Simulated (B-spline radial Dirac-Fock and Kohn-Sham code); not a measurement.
**Core and valence levels of Po**

System: the Po atom in the configuration [Xe] 4f14 5d10 6s1 6p5 (an excited configuration); nuclear rms radius 5.5628 fm (A = 209).

Input of the calculation (task.json; shells as n, l, electrons):

```json
{"items": [{
  "Z": 84,
  "q": 0,
  "cfg": [[1, 0, 2], [2, 0, 2], [2, 1, 6], [3, 0, 2], [3, 1, 6], [3, 2, 10], [4, 0, 2], [4, 1, 6], [4, 2, 10], [4, 3, 14], [5, 0, 2], [5, 1, 6], [5, 2, 10], [6, 0, 1], [6, 1, 5]],
  "A": 209,
  "rrms": 5.5628,
  "do": ["binding"]
}]}
```

Launch: `python xray_run.py task.json out`

Level of theory: relaxed Dirac-Fock hole states (ΔSCF) with Breit and QED corrections and a finite nucleus; a B-spline atomic structure program. Correlation and solid-state effects are left out. Energies are counted from the vacuum level. Subshells whose hole state is unreliable or did not converge are left out.

All terms are in eV, carry their sign (relaxation lowers the binding energy) and add up to the binding energy; ⟨r⟩ is the mean radius of the orbital in the initial state.

```tsv
subshell	−ε (Koopmans)	relaxation	Breit	self-energy	vacuum polarisation	binding energy	⟨r⟩ (bohr)
K	93738.9	-98.38	-350.60	-238.39	52.55	93104.1	0.016
L1	17073.6	-59.48	-41.42	-36.75	7.70	16943.7	0.065
L2	16381.8	-64.67	-68.57	-1.75	0.62	16247.5	0.053
L3	13921.9	-60.11	-38.99	-3.14	-0.25	13819.4	0.062
M1	4219.3	-33.90	-7.78	-8.57	1.77	4170.8	0.168
M2	3908.1	-35.23	-13.32	-0.60	0.15	3859.1	0.159
M3	3348.7	-32.72	-6.98	-0.80	-0.07	3308.1	0.175
M4	2846.1	-36.06	-5.80	0.59	-0.08	2804.8	0.152
M5	2729.0	-35.20	-3.72	0.28	-0.08	2690.3	0.157
N1	1023.4	-15.49	-1.61	-2.18	0.45	1004.6	0.370
N2	886.6	-15.44	-2.88	-0.11	0.04	868.2	0.371
N3	746.0	-14.04	-1.25	-0.16	-0.02	730.5	0.404
N4	523.6	-14.07	-0.80	0.16	-0.02	508.9	0.407
N5	497.1	-13.63	-0.33	0.09	-0.02	483.2	0.418
N6	206.3	-13.83	0.17	0.13	-0.02	192.7	0.425
N7	200.1	-13.60	0.37	0.11	-0.02	187.0	0.431
O2	148.8	-5.30	-0.45	0.00	0.00	143.1	0.868
O4	46.73	-3.85	-0.01	0.04	-0.01	42.91	1.143
O5	43.00	-3.66	0.05	0.03	0.00	39.42	1.181
P1	24.41	-0.99	-0.02	-0.07	0.01	23.36	2.093
P2,3	9.33	-0.61	-0.01	0.00	0.00	8.71	2.916
```

For the deepest level, K (1s), the Breit terms make up -0.377 % of the binding energy, QED -0.200 % and orbital relaxation -0.106 %.
